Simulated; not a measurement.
Input:

Input:
```yaml
crystal:
  periodic: [false, false, false]
  atoms:
    - {symbol: Be, position_ang: [-0.00000000, -0.00000000, -1.33525805]}
    - {symbol: H, position_ang: [-0.00000000, -0.00000000, -2.65794029]}
    - {symbol: Cl, position_ang: [0.00000000, 0.00000000, 0.47052779]}
basis:
  gaussian:
    orbitals: def2-SVPD
magnetization: {spin_polarized: false}
correlation: {method: ccsd_t, electrons: outside_noble_gas}
output: {forces: true}
```

Task: What final total energy does it print?

Result: -474.83252 Eh (CCSD(T)/def2-SVPD). The basis has 47 functions.
